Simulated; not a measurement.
Mg+, 11 electrons, occupied as [Ne] 4s1 (not the ground configuration). All-electron calculation, scalar-relativistic Kohn-Sham, r2SCAN, spin-polarised, spherical densities, finite nucleus; open shells are filled with parallel spins first; meta-GGA in the generalised Kohn-Sham scheme; Fermi nuclear charge, rms radius 3.057 fm. Program: a radial shooting solver on a logarithmic mesh with Libxc functionals.

Unscreened Slater integrals over Kohn-Sham orbitals (eV). They are taken over the spin-up orbitals. Empty in this configuration: 3s.

F0(4s,4s): 3.8558
F0(4s,2p): 5.5213
G1(4s,2p): 0.18738
F0(4s,2s): 5.5150
G0(4s,2s): 0.14529
F0(4s,1s): 5.7606
G0(4s,1s): 0.069419
F0(4s,3s): 4.8966
G0(4s,3s): 0.47014
F0(2p,2p): 36.815
F2(2p,2p): 16.668
F0(2p,2s): 36.061
G1(2p,2s): 21.697
F0(2p,1s): 52.593
G1(2p,1s): 6.4676
F0(2p,3s): 12.662
G1(2p,3s): 0.92147
F0(2s,2s): 35.683
F0(2s,1s): 50.673
G0(2s,1s): 3.9046
F0(2s,3s): 12.633
G0(2s,3s): 0.71559
F0(1s,1s): 196.26
F0(1s,3s): 13.782
G0(1s,3s): 0.32357
F0(3s,3s): 9.4031

Run time: the calculation behind this took 0.12 s (wall time) on one thread (processor not recorded).
